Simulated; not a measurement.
C2H8OSi2 can be A, `O/C([SiH3])=C/[SiH3]`, or B, `COC1[SiH2][SiH2]1`.

Isolated molecules relaxed with PBE0-D4/def2-TZVP; ΔE leaves out vibrations. CCSD(T)/CBS is the MP2 limit (def2-TZVPP, def2-QZVPP) plus CCSD(T) − MP2 in def2-TZVPP, frozen cores. Functionals use def2-TZVPP. B3LYP here is the variant with VWN-RPA as its local correlation; programs differ in this. Each species was taken in one conformer, which may not be the lowest.

A:

Z-matrix (Å, degrees):
```
Si
C 1 1.884
H 1 1.483 2 108.3
H 1 1.484 2 109.6 3 120.0
H 1 1.484 2 109.5 3 -120.0
C 2 1.340 1 125.2 3 0.0
O 2 1.359 1 111.2 3 -180.0
Si 6 1.857 2 127.3 1 0.0
H 6 1.094 2 117.0 1 -180.0
H 7 0.966 2 109.4 1 180.0
H 8 1.488 6 112.6 2 61.1
H 8 1.488 6 112.6 2 -61.1
H 8 1.487 6 107.2 2 180.0
```

B:

```xyz
13

C     0.9868    1.8086   -0.3964
O    -0.2927    1.2754   -0.1766
C    -0.2553    0.0479    0.4799
Si    0.3428   -1.6053   -0.3045
Si   -1.7309   -1.1456    0.4776
H     1.5111    1.9972    0.5501
H     1.6007    1.1265   -1.0017
H     0.8610    2.7511   -0.9302
H     0.1555    0.1082    1.5009
H     1.4349   -2.3494    0.3688
H     0.4494   -1.6138   -1.7836
H    -2.3198   -1.5073    1.7892
H    -2.7436   -0.8934   -0.5735
```

(1) Which isomer does CCSD(T)/CBS put lower? Give the gap. (Best estimate.)

(2) Give E(B) − E(A) in kJ/mol with B3LYP-D4, LDA (SPW92), CCSD(T)/def2-TZVPP, CCSD(T)/def2-SVP, ωB97M-V, B2PLYP, r2SCAN-D4. (Best estimate.)

(3) Does the order hold for the free energy at 298.15 K (harmonic terms from PBE0-D4)? (An estimate is asked.)

Largest T1 diagnostic: 0.013.

Results:

(1) The program gave: A, by 121.3 kJ/mol.

(2) Computed: B3LYP-D4 124.4, LDA (SPW92) 83.9, CCSD(T)/def2-TZVPP 122.1, CCSD(T)/def2-SVP 121.3, ωB97M-V 119.4, B2PLYP 125.0, r2SCAN-D4 109.0. None reverses the order clearly.

(3) The program gave: Yes: G(B) − G(A) = +136.3 kJ/mol, for one conformer each.

Leaving LDA and LC-ωPBE aside and taking each functional with its dispersion term where it has one, the values, not all of them listed here, spread over 31.8 kJ/mol, from PBE-D4 to BHLYP-D4. LDA lies −12.3 kJ/mol from PBE without D4. In def2-TZVPP, CCSD(T) changes the Hartree–Fock value by −28.3 kJ/mol (the triples alone add −1.8 kJ/mol) and MP2 changes it by −25.5 kJ/mol.

Wall times of runs on species here (13 atoms): PBE-D4/def2-TZVPP single point (2 runs), 1.8 to 3 s each; PBE0-D4/def2-TZVPP single point (2 runs), 2.3 to 3.6 s each; r2SCAN-D4/def2-TZVPP single point (2 runs), 3.1 to 4.5 s each; B97M-V/def2-TZVPP single point (2 runs), 4.8 to 7.5 s each; PBE0-D4/def2-TZVP relaxation (2 runs), 33 to 76 s each; CCSD(T)/def2-TZVPP single point (2 runs), 2.3 to 3.6 min each. They ran on 4 threads of Intel Xeon 6975P-C. The hosts were shared, and the program was a development build.
